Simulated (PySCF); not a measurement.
C$_{6}$H$_{15}$N, charge +1, doublet, geometry from GFN2-xTB (a state made from the parent by changing its charge; the spin is typed, not shown lowest). Base run: CCSD(T)/STO-3G (PySCF).

Input for PySCF:
```python
from pyscf import gto, scf, cc

mol = gto.M(
    atom='''
C    -1.80130501    1.80164007   -0.21755686
C    -0.37807909    1.45575164   -0.61154771
N     0.17188018    0.25369209   -0.08105402
C    -0.46969837   -0.49782927    0.93582021
C    -1.17405420   -1.75169144    0.37252662
C     1.36671176   -0.24045159   -0.68704506
C     2.36503637   -0.89364577    0.26457200
H    -1.88986674    2.05490821    0.83671901
H    -2.11004005    2.67593324   -0.78474123
H    -2.49009737    0.99254479   -0.44616199
H    -0.29958589    1.41507651   -1.70811778
H     0.28091422    2.28943310   -0.31260215
H     0.27604111   -0.83450141    1.66167980
H    -1.20779993    0.12177877    1.44268188
H    -0.45562756   -2.43376419   -0.07230423
H    -1.91117249   -1.47416436   -0.37547853
H    -1.67932295   -2.26079944    1.18732880
H     1.08945335   -0.99206157   -1.44513313
H     1.84863727    0.58095424   -1.22485663
H     2.01253166   -1.84303755    0.65607984
H     3.28531844   -1.08488057   -0.28018911
H     2.59578693   -0.22590631    1.09185867
''',
    basis='sto-3g',
    charge=1,
    spin=1,
    verbose=4,
)

mf = scf.UHF(mol)
mf.kernel()

mycc = cc.CCSD(mf)
mycc.kernel()
et = mycc.ccsd_t()
print('E(CCSD(T)) = %.10f' % (mycc.e_tot + et))
```

Variants of this job, named by their change:

```json
[
 {"change": "base", "ΔE vs base (kcal/mol)": "0.000", "MP2 correlation (Eh)": "-0.35120", "CC correlation without the perturbative part (Eh)": "-0.46528", "basis functions": "50", "core-seconds (rough)": "20"},
 {"change": "method = ccsd", "ΔE vs base (kcal/mol)": "2.36", "MP2 correlation (Eh)": "-0.35120", "CC correlation without the perturbative part (Eh)": "-0.46528", "basis functions": "50", "core-seconds (rough)": "9"},
 {"change": "cc.direct = True", "ΔE vs base (kcal/mol)": "0.000", "MP2 correlation (Eh)": "-0.35120", "CC correlation without the perturbative part (Eh)": "-0.46528", "basis functions": "50", "core-seconds (rough)": "40"},
 {"change": "cc.iterative_damping = 0.8", "ΔE vs base (kcal/mol)": "0.000", "MP2 correlation (Eh)": "-0.35120", "CC correlation without the perturbative part (Eh)": "-0.46528", "basis functions": "50", "core-seconds (rough)": "10"},
 {"change": "cc.diis_space = 10", "ΔE vs base (kcal/mol)": "0.000", "MP2 correlation (Eh)": "-0.35120", "CC correlation without the perturbative part (Eh)": "-0.46528", "basis functions": "50", "core-seconds (rough)": "10"},
 {"change": "method = mp2", "ΔE vs base (kcal/mol)": "73.9", "MP2 correlation (Eh)": "-0.35120", "CC correlation without the perturbative part (Eh)": "-", "basis functions": "50", "core-seconds (rough)": "1.0"},
 {"change": "density fitting = JK and correlation", "ΔE vs base (kcal/mol)": "-0.498", "MP2 correlation (Eh)": "-0.35110", "CC correlation without the perturbative part (Eh)": "-0.46521", "basis functions": "50", "core-seconds (rough)": "20"},
 {"change": "cc.conv_tol = 1e-5", "ΔE vs base (kcal/mol)": "0.000", "MP2 correlation (Eh)": "-0.35120", "CC correlation without the perturbative part (Eh)": "-0.46528", "basis functions": "50", "core-seconds (rough)": "10"},
 {"change": "cc.level_shift = 0.2", "ΔE vs base (kcal/mol)": "0.000", "MP2 correlation (Eh)": "-0.35120", "CC correlation without the perturbative part (Eh)": "-0.46528", "basis functions": "50", "core-seconds (rough)": "10"},
 {"change": "cc.conv_tol = 1e-9", "ΔE vs base (kcal/mol)": "0.000", "MP2 correlation (Eh)": "-0.35120", "CC correlation without the perturbative part (Eh)": "-0.46528", "basis functions": "50", "core-seconds (rough)": "20"}
]
```

Open shells are given as the SCF converged; they aren't shown to be the lowest states, and a large step between rows can be another state.
